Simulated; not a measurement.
Th65+, configuration [Ar] 3d7 (the NIST ground configuration). Method: Dirac Kohn-Sham, exchange-only PBE, spin-unpolarised, spherical densities, finite nucleus; open shells fill j = l - 1/2 first; Fermi nuclear charge, rms radius 5.7848 fm; computed with a radial shooting solver on a logarithmic mesh with Libxc functionals.

Spin-orbit splittings of the eigenvalues, e(l+1/2) - e(l-1/2), with zeta = 2 splitting/(2l+1) and mean radii in bohr:

shell  occ.  splitting (eV)  zeta (eV)  <r> j=l-1/2  <r> j=l+1/2
2p        6            3462       2308      0.04726      0.05709
3p        6           857.7      571.8       0.1380       0.1539
3d        7           182.2      72.90       0.1320       0.1367

The run behind this took 0.06 s of wall time on one thread (processor not recorded).
